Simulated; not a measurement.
Charge is removed step by step from the 7s up level of Lr2+, starting from [Rn] 5f14 7s(up 1, down 0). Calculated with a radial shooting solver on a logarithmic mesh with Libxc functionals: scalar-relativistic Kohn-Sham, LDA (Slater exchange, Perdew-Wang correlation), spin-polarised, spherical densities, finite nucleus; Fermi nuclear charge, rms radius 5.95 fm (estimated from 0.836 A^(1/3) + 0.57 fm).

| removed (e) | E - E(0) (eV) | eigenvalue (eV) | E minus straight line (eV) |
|---|---|---|---|
| 0 | 0.000 | -18.963 | 0.000 |
| 0.25 | 4.952 | -20.678 | -0.634 |
| 0.5 | 10.332 | -22.386 | -0.840 |
| 0.75 | 16.135 | -24.059 | -0.623 |
| 1 | 22.345 | -25.607 | 0.000 |

Removing the whole electron costs 22.345 eV by Delta-SCF, against 18.963 eV from minus the eigenvalue at the starting occupation. Slater's transition state (half an electron removed) gives 22.386 eV. Integrating minus the eigenvalue over the occupation (Janak's theorem) gives 22.357 eV. In this scalar-relativistic scheme the density is built from large components alone, so the theorem holds only approximately. The mean slope of the eigenvalue, de/dn, is 6.64 eV per electron. Ionisation energy of Lr2+ in the NIST Atomic Spectra Database: 21.80 eV (theoretical).

Beside tabulated values, note that scalar-relativistic runs lack spin-orbit coupling.

Cost: 5 timed runs behind this needed 0.33 to 0.35 s of wall time each (median 0.34 s), on one thread of Arm Neoverse V2. The hosts were shared with other jobs.
